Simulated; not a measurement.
A set of 12 reactions (redistribution), with CCSD(T)/CBS values in kJ/mol:

| reaction | ΔE |
| --- | --- |
| `C#CB(C)CCl` + `FC[SiH](F)F` → `CB(F)CCl` + `C#C[SiH](F)CF` | 20.1 |
| `N[Si](N)(N)N` + `OCOC[SiH3]` → `N[Si](N)(N)O` + `NCOC[SiH3]` | -60.1 |
| `[SiH3]B(Cl)[SeH]` + `BN(C)C` → `CB(Cl)[SeH]` + `BN(C)[SiH3]` | -117.7 |
| `N[SiH2][CH2][GeH3]` + `C[SiH](N)Cl` → `C[SiH](N)[SiH2]N` + `Cl[CH2][GeH3]` | 214.6 |
| `[F][Ga]([F])[I]` + `C=C[SiH2]N` → `C=[CH][Ga]([F])[F]` + `N[SiH2]I` | 11.5 |
| `C[NH][Zr]([Cl])([Cl])[Cl]` + `[NH2][Al]([Cl])[Cl]` → `[NH2][Zr]([Cl])([Cl])[Cl]` + `C[NH][Al]([Cl])[Cl]` | 12.3 |
| `[NH2][Ga]([OH])[OH]` + `CC[SiH2][SeH]` → `C[CH2][Ga]([OH])[OH]` + `N[SiH2][SeH]` | -13.0 |
| `CB[SiH2][SiH2][AlH2]` + `N[CH2][SnH3]` → `CB[SiH2]N` + `[AlH2][SiH2][CH2][SnH3]` | -134.7 |
| `C=COBO` + `CCOB(O)O` → `CCOBO` + `C=COB(O)O` | -10.1 |
| `[NH2][Ga]([OH])[OH]` + `B[SiH2]C` → `[CH3][Ga]([OH])[OH]` + `B[SiH2]N` | -11.3 |
| `O[SiH2][SiH2]O` + `CC[SiH2]F` → `O[SiH2][SiH3]` + `CC[SiH](O)F` | -36.1 |
| `[OH][InH][CH2][SiH3]` + `CN[SiH2]O` → `O[SiH2]N[SiH3]` + `C[CH2][InH][OH]` | -70.6 |

Program: an electronic-structure code. Geometries: PBE0-D4/def2-TZVP. ΔE: electronic, gas phase. CBS: MP2 limit from def2 TZ/QZ plus the TZ coupled-cluster correction, frozen cores. This one scheme is used for every species. DFT in def2-TZVPP. B3LYP here is the variant with VWN-RPA as its local correlation; programs differ in this. def2 core potentials past Kr. For Ga, Ge, I, In, Se, Sn, Zr outer-core shells are correlated without core-valence functions, which leaves a few kJ/mol of doubt a bond. Scalar relativity is left out up to krypton. Each species was taken in one conformer, which may not be the lowest. Close contacts that the SMILES don't draw, and that count in the energies: H···Al 1.96 Å in `[AlH2][SiH2][CH2][SnH3]`.

(1) Give the mean, mean absolute and largest difference (level minus CCSD(T)/CBS, kJ/mol) for: PBE-D4, r2SCAN-D4, PBE0-D4, B3LYP-D4, ωB97X-V, ωB97M-V, PBE, r2SCAN, PBE0, B3LYP, CCSD(T)/def2-TZVPP, SCS-MP2/def2-QZVPP, HF/CBS(def2), CCSD/CBS(def2). (Best estimate.)

The largest T1 diagnostic in the set is 0.015, for `[NH2][Zr]([Cl])([Cl])[Cl]` (customary mark 0.02).

CCSD(T)/CBS is a level of theory with its own doubt, and the functionals carry their triple-zeta basis error, so these figures describe this set and don't rank the functionals.

Answers

(1) The calculation gave: 
| level | mean | mean absolute | largest |
| --- | --- | --- | --- |
| PBE-D4 | 2.0 | 7.5 | 24.4 |
| r2SCAN-D4 | 1.0 | 2.3 | 8.6 |
| PBE0-D4 | 1.8 | 4.9 | 17.1 |
| B3LYP-D4 | 0.2 | 3.6 | 10.9 |
| ωB97X-V | 0.9 | 3.3 | 9.3 |
| ωB97M-V | -0.1 | 2.6 | -5.0 |
| PBE | 1.2 | 7.7 | 22.8 |
| r2SCAN | 0.7 | 2.3 | 8.0 |
| PBE0 | 1.1 | 4.9 | 15.6 |
| B3LYP | -1.0 | 3.9 | -8.8 |
| CCSD(T)/def2-TZVPP | 1.2 | 2.4 | 6.4 |
| SCS-MP2/def2-QZVPP | -0.4 | 3.2 | -8.2 |
| HF/CBS(def2) | -1.0 | 6.1 | 14.6 |
| CCSD/CBS(def2) | -0.5 | 1.0 | -2.8 |

Wall times of runs on species here (4 to 15 atoms): PBE-D4/def2-TZVPP single point (47 runs), 1.1 to 13 s each on 2 to 4 threads, plus one NVIDIA H100 GPU for 3 of the runs; B3LYP-D4/def2-TZVPP single point (47 runs), 2 to 27 s each on 2 to 4 threads, plus one NVIDIA H100 GPU for 3 of the runs; wB97X-V/def2-TZVPP single point (47 runs), 2.9 to 26 s each on 2 to 4 threads, plus one NVIDIA H100 GPU for 3 of the runs; MP2/def2-QZVPP single point (46 runs), 6 to 55 s each on 2 to 4 threads, plus one NVIDIA H100 GPU for 3 of the runs; CCSD(T)/def2-QZVPP single point, 43 s on one NVIDIA H100 GPU, with 2 threads; PBE0-D4/def2-TZVP vibrational analysis (35 runs), 23 s to 5.7 min each on 2 to 4 threads, plus one NVIDIA H100 GPU for 3 of the runs. They ran on various AMD EPYC, Arm Neoverse and Intel Xeon processors (where recorded). Some hosts and some GPUs were shared, so the times are rough. The program was a development build.
